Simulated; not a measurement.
Reactions of C2H6FNSSi (`F[SiH]1CN1CS`).

Program: an electronic-structure code. Geometries: PBE0-D4/def2-TZVP. ΔE: electronic, gas phase. CBS: MP2 limit from def2 TZ/QZ plus the TZ coupled-cluster correction, frozen cores. This one scheme is used for every species, atoms too. Functionals use def2-TZVPP. B3LYP here is the variant with VWN-RPA as its local correlation; programs differ in this. No spin–orbit coupling; open shells (•) take unrestricted orbitals. Spin–orbit coupling would lower the free atoms: a little for C, F, S, Si. One conformer a species, not always the lowest.

```tsv
reaction	CCSD(T)/CBS(def2) (eV)
`F[SiH]1CN1CS` + NH₃ → `NCS` + `F[SiH]1CN1`	0.34
`F[SiH]1CN1CS` → `CN1C[Si]1(F)S`	-1.07
`F[SiH]1CN1CS` → 2 C• + F• + 6 H• + N• + S• + Si•	?
`F[SiH]1CN1CS` → `FC(C=S)N[SiH3]`	1.25
`F[SiH]1CN1CS` + CH₃NH₂ → `CNCS` + `F[SiH]1CN1`	0.17
```

Task: Fill in the missing values. (An estimate is asked.)

Result: Computed: `F[SiH]1CN1CS` → 2 C• + F• + 6 H• + N• + S• + Si•: +45.71 eV.

Largest T1 diagnostic: 0.014, for `FC(C=S)N[SiH3]`.

Wall-clock times of runs on species here: PBE0-D4/def2-TZVP vibrational analysis (5 runs), 7.5 s to 2.5 min each. They ran on 2 threads of various AMD EPYC and Arm Neoverse processors (where recorded). Some shared hosts; development build.
